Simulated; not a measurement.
Species: the nitrogen ion N3+. Configuration: [He] 2s2.

All-electron calculation, Dirac Kohn-Sham, PBE, spin-unpolarised, spherical densities, point nucleus. Program: a radial shooting solver on a logarithmic mesh with Libxc functionals.

Energy parts (hartree):
total: -51.16299
kinetic: 51.13933
electron-nucleus: -111.57737
Hartree: 14.45651
exchange-correlation: -5.18146

Orbitals (lengths in bohr, moments of r in powers of bohr; <r^-3> diverges for s and p1/2):
orbital	occ.	eigenvalue (hartree)	<r^-3>	small-component weight
1s1/2	2	-16.56754	-	5.89e-04
2s1/2	2	-2.50351	-	9.13e-05
2p1/2	0	-2.09845	-	8.17e-05
2p3/2	0	-2.09711	5.666	8.16e-05

The highest occupied level is 2s1/2 at -68.124 eV. The density falls to 0.001 e/bohr^3 at r = 2.42 bohr. For comparison, the ionisation energy in NIST's Atomic Spectra Database is 77.474 eV (measured). In exact Kohn-Sham theory the highest level is minus the ionisation energy, but local and semilocal functionals leave it too shallow, through self-interaction and a potential that decays too fast; potentials with the right tail come closer. Summed over all electrons, <r^2> = 3.012 bohr^2, which gives a Langevin (diamagnetic) susceptibility term of -2.39 x 10^-6 cm^3/mol.

Run time: the calculation behind this took 0.04 s of wall time on one thread (processor not recorded).
